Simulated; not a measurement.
Total energies of Hf(C5H4Me)Me3 (C₉H₁₆Hf) from the program at PBE0-D4/def2-TZVP, gas phase (1 Eh = 27.2114 eV = 2625.5 kJ/mol). The reference geometry is relaxed at r2SCAN-D4/def2-SVP.

| atom | x (Å) | y (Å) | z (Å) |
| --- | --- | --- | --- |
| Hf1 | -0.6284 | -0.1578 | 0.3684 |
| C2 | 1.4636 | 0.4151 | -0.9800 |
| C3 | 2.8198 | 0.2069 | -0.3775 |
| C4 | 0.7256 | -0.5342 | -1.7446 |
| C5 | -0.4966 | 0.0712 | -2.1509 |
| C6 | -0.5254 | 1.3912 | -1.6353 |
| C7 | 0.6817 | 1.6023 | -0.9096 |
| H8 | 2.9828 | 0.8676 | 0.4868 |
| H9 | 3.6082 | 0.4291 | -1.1172 |
| H10 | 2.9646 | -0.8341 | -0.0494 |
| H11 | 1.0482 | -1.5495 | -1.9783 |
| H12 | -1.2866 | -0.4062 | -2.7327 |
| H13 | -1.3373 | 2.1092 | -1.7566 |
| H14 | 0.9647 | 2.5158 | -0.3846 |
| C15 | -0.2613 | -2.3235 | 0.7560 |
| H16 | 0.8009 | -2.6112 | 0.8621 |
| H17 | -0.7020 | -2.9936 | -0.0059 |
| H18 | -0.7559 | -2.5652 | 1.7198 |
| C19 | -2.8455 | 0.0725 | 0.3808 |
| H20 | -3.2241 | -0.4097 | 1.3059 |
| H21 | -3.3725 | -0.4013 | -0.4676 |
| H22 | -3.1741 | 1.1284 | 0.4152 |
| C23 | 0.0611 | 0.8707 | 2.2235 |
| H24 | -0.1822 | 1.9485 | 2.2706 |
| H25 | 1.1425 | 0.7729 | 2.4332 |
| H26 | -0.4716 | 0.3851 | 3.0679 |

```tsv
state	geometry	energy (Eh)
charge 0 singlet	reference	-400.33877
charge 1 doublet	reference	-400.02847
charge -1 doublet	reference	-400.30931
charge -1 doublet	relaxed at r2SCAN-D4/def2-SVP	-400.32829
free Hf atom (triplet)	–	-47.84253
free C atom (triplet)	–	-37.80537
free H atom (doublet)	–	-0.50104
```

In the def2 sets Hf takes a core potential; there is no spin–orbit coupling. Single mean-field runs in def2-TZVP are fitted with def2-universal-jkfit.

**Question.** Work out the vertical ionisation energy to the doublet.

**Answer.** E(charge 1 doublet) − E(charge 0 singlet) = -400.02847 − (-400.33877) = 0.31030 Eh = 8.44 eV. For comparison, −ε of the highest occupied level is 6.88 eV at this level, 1.56 eV less.

**Question.** Work out the vertical electron affinity, to the doublet.

**Answer.** E(charge 0 singlet) − E(charge -1 doublet) = -400.33877 − (-400.30931) = -0.02946 Eh = -0.80 eV; negative, so the extra electron isn't bound. The basis lacks diffuse functions, which makes affinities too small.

**Question.** Give the fundamental gap IE − EA, the Mulliken electronegativity (IE + EA)/2 and the hardness (IE − EA)/2.

**Answer.** From the values in Eh: IE − EA = 0.31030 − (-0.02946) = 0.33976 Eh = 9.25 eV; (IE + EA)/2 = 3.82 eV; (IE − EA)/2 = 4.62 eV. The HOMO–LUMO gap of the same run is 6.32 eV, 2.93 eV smaller than the fundamental gap.

**Question.** How much does the charge -1 doublet relax, and what is the adiabatic electron affinity?

**Answer.** Relaxation: -400.30931 − (-400.32829) = 0.01898 Eh = 0.52 eV. Adiabatic electron affinity: -0.01048 Eh = -0.29 eV, without zero-point energy. 

**Question.** What is the binding energy per atom against free atoms?

**Answer.** Atoms: 1 × (-47.84253) + 9 × (-37.80537) + 16 × (-0.50104) = -396.10750 Eh. Binding: -396.10750 − (-400.33877) = 4.23127 Eh = 115.14 eV, or 4.43 eV for each of 26 atoms (no zero-point energy, no counterpoise term).

At PBE0-D4/def2-TZVP the highest occupied level of the charge -1 doublet lies above zero (up to 2.29 eV). By energy differences it is unbound by 0.80 eV (vertical, against the charge 0 singlet, at PBE0-D4/def2-TZVP) and held by the finite basis. At PBE0-D4/def2-TZVP the highest occupied level of the relaxed charge -1 doublet lies above zero (up to 0.95 eV). By energy differences it is unbound by 0.29 eV (each at its own geometry, against the charge 0 singlet, at PBE0-D4/def2-TZVP) and held by the finite basis.

Timing: 4 timed runs behind this (PBE0-D4/def2-TZVP single point; inputs of 26 atoms) took 9 to 19 s of wall time each, on one NVIDIA H100 GPU, with 2 threads of AMD EPYC 7R13. Launch command: `dft run in.yaml --threads 2 --pin off --events-out ev --progress --plain --max-ram 32768MiB --backend cuda --devices 0, --max-vram 18GiB`. The hosts and some GPUs were shared, and the program was a development build.
